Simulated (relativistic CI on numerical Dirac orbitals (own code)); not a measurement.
Radial Dirac CI calculation of Rb VIII.

Command:

```sh
python run_levels.py task.json out
```

Input:

```
atom Rb  Z=37  charge=7  electrons=30
nucleus A=85  rms_radius_fm=4.2036
hamiltonian dirac-coulomb  breit=on  qed=on  c_scale=1
orbitals kli  potential=per-configuration
slater_scale 1
correlation none
mixing on
grid step=0.0125 r_max=18.6
scf mixing=0.4 start=green max_iterations=90 tolerance=2e-08 node_fill=5
configurations
  [Ar] 3d10 4s2
  [Ar] 3d10 4s 4p
  [Ar] 3d10 4p2
  [Ar] 3d10 4s 4d
  [Ar] 3d10 4d2
end
```

Output:

```
SCF 1: [Ar] 3d10 4s2
 iter      energy (Ha)   residual   last orbital (Ha)
    1     -2926.620138   3.77e+00     -8.07792
    2     -2960.978205   1.65e+00     -6.04959
    3     -2964.811407   2.24e-01     -4.72264
    4     -2966.235121   2.23e-01     -4.72803
    5     -2965.998387   2.32e-02     -4.52114
    6     -2965.958149   1.45e-03     -4.51548
    7     -2965.957390   1.32e-03     -4.51095
    8     -2965.959941   1.54e-04     -4.51127
    9     -2965.959791   5.79e-05     -4.51119
   10     -2965.959705   1.79e-06     -4.51116
   11     -2965.959702   4.33e-07     -4.51115
   12     -2965.959703   9.16e-10     -4.51115
SCF 2: [Ar] 3d10 4s 4p
 iter      energy (Ha)   residual   last orbital (Ha)
    1     -2925.837888   3.77e+00     -7.13381
    2     -2960.345721   1.64e+00     -5.19955
    3     -2964.161468   2.23e-01     -4.01492
    4     -2965.574492   2.15e-01     -4.01463
    5     -2965.335905   2.11e-02     -3.83967
    6     -2965.298270   1.54e-03     -3.83667
    7     -2965.297245   1.38e-03     -3.83252
    8     -2965.297197   1.39e-03     -3.83256
    9     -2965.299669   8.11e-05     -3.83285
   10     -2965.299582   2.63e-05     -3.83282
   11     -2965.299540   1.70e-06     -3.83281
   12     -2965.299542   3.74e-07     -3.83281
   13     -2965.299543   1.86e-08     -3.83281
SCF 3: [Ar] 3d10 4p2
 iter      energy (Ha)   residual   last orbital (Ha)
    1     -2924.883146   3.78e+00     -7.13381
    2     -2959.559440   1.64e+00     -5.19716
    3     -2963.404026   2.22e-01     -4.01824
      ... 22 steps not shown
SCF 5: [Ar] 3d10 4d2
 iter      energy (Ha)   residual   last orbital (Ha)
    1     -2922.206642   3.76e+00     -5.64777
    2     -2957.367227   1.63e+00     -3.90157
    3     -2961.305775   2.06e-01     -2.98042
    4     -2962.561869   1.83e-01     -2.98372
    5     -2962.317689   6.57e-03     -2.87173
    6     -2962.300974   3.34e-03     -2.87256
    7     -2962.304845   1.01e-03     -2.87127
    8     -2962.306192   1.01e-04     -2.87161
    9     -2962.306445   4.16e-05     -2.87160
   10     -2962.306382   3.58e-07     -2.87159
   11     -2962.306382   4.11e-07     -2.87159
   12     -2962.306382   2.43e-09     -2.87159
orbital energies (Ha): 2p1/2 -69.0298  2p3/2 -66.8511  3s -14.4606  3p1/2 -11.9753  3p3/2 -11.6509  3d3/2 -7.3720  3d5/2 -7.3185  4s -4.5112
configuration averages (Ha): Dirac-Coulomb, Breit, QED
  4s2                          -2965.959703    1.534978    1.046800
  4s 4p                        -2965.299543    1.535101    1.045512
  4p2                          -2964.515828    1.535246    1.044208
  4s 4d                        -2964.168567    1.533787    1.045514
  4d2                          -2962.306382    1.532571    1.044174
levels: no., configuration, term, J, E (cm-1), weight
   1 4s2                    1S   0                0.0  0.98
   2 4s 4p                  3P*  0           129575.3  1.00
   3 4s 4p                  3P*  1           133122.2  0.99
   4 4s 4p                  3P*  2           141505.1  1.00
   5 4s 4p                  1P*  1           201925.3  0.99
   6 4p2                    3P   0           305442.9  0.96
   7 4p2                    3P   1           311379.4  1.00
   8 4p2                    1D   2           311403.5  0.60
   9 4p2                    3P   2           322508.6  0.70
  10 4p2                    1S   0           362979.1  0.93
  11 4s 4d                  3D   1           394905.4  1.00
  12 4s 4d                  3D   2           395529.4  1.00
  13 4s 4d                  3D   3           396499.9  1.00
  14 4s 4d                  1D   2           434755.4  0.85
lowest total energy -2963.418424 Ha
end: converged
```

Against the reference input this run has: node fill of the KLI weights 5. The reference run ends at -2963.711796 Ha with Breit and QED terms. The iteration limit was 90 against 150. This setting is bad on purpose; its numbers may not be properties of the ion.

Run time about 0.24 s of CPU on one thread of Neoverse-V1 (shared host).
